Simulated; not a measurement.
All-electron atom: Po VIII in [Xe] 4f14 5d9 (the NIST ground configuration). Calculated with a radial shooting solver on a logarithmic mesh with Libxc functionals: Dirac Kohn-Sham, LB94 model potential, spin-unpolarised, spherical densities, finite nucleus; open shells fill j = l - 1/2 first; Fermi nuclear charge, rms radius 5.5628 fm.

Normalised radial functions P(r) = r R(r) (large component), r in bohr:

```
   r/bohr * 4f7/2 (the largest magnitude, 1.52, reaches the edge; | marks zero)
 0.001198 *
 0.001802 *
 0.002731 *
  0.00414 *
 0.006275 *
 0.009513 *
  0.01442 *
  0.02186 *
  0.03314 *
  0.05023 | *
  0.07614 |     *
   0.1145 |               *
   0.1736 |                                  *
   0.2631 |                                                    *
   0.3989 |                                                      *
   0.6046 |                                   *
   0.9166 |            *
    1.389 | *
    2.106 *
    3.193 *
```

4f7/2: eigenvalue -276.53 eV, 0 radial nodes, <r> = 0.429 bohr, 90 % of the charge inside 0.675 bohr.

Cost: the run behind this took 0.13 s (wall time) on one thread (processor not recorded).
